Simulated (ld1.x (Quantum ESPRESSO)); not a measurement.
## Logarithmic derivatives: germanium, TM

```
Element                 : germanium (Ge)
Generator               : ld1.x (Quantum ESPRESSO) 7.5
Type                    : norm-conserving Troullier–Martins (Kleinman–Bylander form)
Functional              : revPBE
Relativity              : non-relativistic
Frozen core             : [Ne]
Valence charge          : 22
Reference configuration : 3s2 3p6 3d10 4s2 4p1 (charge +1)
Partial waves           : 3s (bound): rc 0.60 bohr; 3d (bound): rc 0.75 bohr; 3p (bound): rc 0.75 bohr
Local potential         : the p channel
Core correction         : a·sin(br)/r model core inside 0.38 bohr
```

Occupied shells without a wave of their own: 4p, 4s. They enter only through the test configuration that unscreens the potential, and ld1.x also counts them in the model core charge.

The phase is arctan(r·u′/u) with u = r·R(r), unwrapped; energies in Ry, scanned from -15 to 5 Ry. A pole is an energy at which the radial function vanishes at the test radius. The pseudo phase is shifted by a multiple of π to meet the all-electron one at the reference energy, and phase errors are pseudo minus all-electron; the curves can meet again beyond the range given. Levels narrower than the energy grid can be missing from the lists of poles.

```
channel  radius (bohr)  reference energy (Ry)  poles, all-electron  poles, pseudo  unbroken range about the reference energy with phases within 0.05 rad  phase error 1 Ry above the reference energy (rad)
      s           0.85                 -12.64                -5.27          -5.39                                                        the whole range                                             -0.000
      p           0.85                  -9.07                -1.85          -1.93                                                        the whole range                                             -0.000
      d           0.85                  -2.87                 3.12           3.19                                                        the whole range                                             +0.000
```

ld1.x takes every shell without a wave as core, so the model core holds the 4p, 4s electrons as well and exchange and correlation see them twice. This cancels in the reference configuration, but the file is broken for other ones, and its errors say nothing about a proper core correction.

Phases in the s channel:

| E (Ry) | all-electron | pseudo |
| --- | --- | --- |
| -15.00 | -0.376 | -0.378 |
| -14.04 | -0.739 | -0.739 |
| -13.08 | -0.994 | -0.994 |
| -12.12 | -1.163 | -1.163 |
| -11.16 | -1.278 | -1.279 |
| -10.20 | -1.361 | -1.362 |
| -9.24 | -1.422 | -1.424 |
| -8.28 | -1.470 | -1.472 |
| -7.32 | -1.509 | -1.511 |
| -6.36 | -1.540 | -1.543 |
| -5.40 | -1.567 | -1.571 |
| -4.44 | -1.591 | -1.595 |
| -3.48 | -1.612 | -1.616 |
| -2.52 | -1.631 | -1.636 |
| -1.56 | -1.648 | -1.654 |
| -0.60 | -1.664 | -1.671 |
| 0.36 | -1.680 | -1.688 |
| 1.32 | -1.695 | -1.704 |
| 2.28 | -1.709 | -1.720 |
| 3.24 | -1.724 | -1.736 |
| 4.20 | -1.738 | -1.752 |

Time and hardware: the calculation behind this needed 1.9 s (wall time) on one thread (processor not recorded).
